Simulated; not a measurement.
A correction line for r2SCAN-D4/def2-TZVPP: atomisation enthalpy at 298 K

The atomisation enthalpy at 298 K in kJ/mol of 6 molecular compounds of Si: x at r2SCAN-D4/def2-TZVPP, y from tabulated heats of molecules and atoms (CRC Handbook of Chemistry and Physics, NIST-JANAF tables). Shapes, held fixed at every level: PBE0-D4/def2-TZVP. Computed values hold a harmonic thermal term (PBE0-D4/def2-TZVP) and the atoms' spin-orbit lowering. Programs: an electronic-structure code.

| molecule | x (kJ/mol) | y (kJ/mol) |
| --- | --- | --- |
| SiH2Br2 (dibromosilane) | 1315 | 1300 |
| SiH3(SiH3) (disilane) | 2139 | 2128 |
| SiF4 (silicon tetrafluoride) | 2357 | 2382 |
| Si(CH3)Cl3 (methyltrichlorosilane) | 2776 | 2714 |
| Si(CH3)F3 (methyltrifluorosilane) | 3328 | ? |
| Si(CH3)3Cl (chlorotrimethylsilane) | 5047 | 5037 |

Q: Fit y = c + s·x to the known rows and predict y for Si(CH3)F3.

A: 
1. Means of the 5 rows: x = 2726.80, y = 2712.2.
2. Σ(Δx)² = 7861189, Σ(Δx·Δy) = 7853334, so the slope is 7853334/7861189 = 0.999.
3. Intercept: 2712.2 − (0.999) × 2726.80 = -11.9. The largest residual of the fit is 47.
4. Si(CH3)F3: -11.9 + 0.999 × 3328 = 3313 kJ/mol.

The tabulated heats give 3292 kJ/mol, so the prediction is off by +21 kJ/mol, within the largest residual. Uncorrected, r2SCAN-D4/def2-TZVPP misses Si(CH3)F3 by +36 kJ/mol, and the other rows by 25 on average. With references in doubt, neither the misses nor the line can be laid on the level alone. Si(CH3)3Cl lies far out in x and weighs most in the slope. Left out in turn, the other rows are missed by 35 kJ/mol on average, worse than no correction. The heats of Si(CH3)3Cl (chlorotrimethylsilane) come from older tables and can be uncertain by 10 kJ/mol or more. The tabulated values of SiH2Br2, SiH3(SiH3), Si(CH3)Cl3, Si(CH3)F3 are in doubt (older tables, estimates, or at odds with other calculations) and kept here. Relativity is left out for Br.

Wall time of the runs with 5 to 14 atoms in the input: r2SCAN-D4/def2-TZVPP single point (6 runs), 1.8 to 7 s each; PBE0-D4/def2-TZVP vibrational analysis (6 runs), 20 s to 4.7 min each. They ran on 2 to 4 threads of Arm Neoverse V1 or Arm Neoverse V2 (where recorded). Launch command of the longest: `dft run in.yaml --threads 4 --pin off --events-out ev --progress --plain --max-ram 10444MiB`. This isn't a like-for-like benchmark. Some hosts were shared, so the times are rough. The program was a development build.
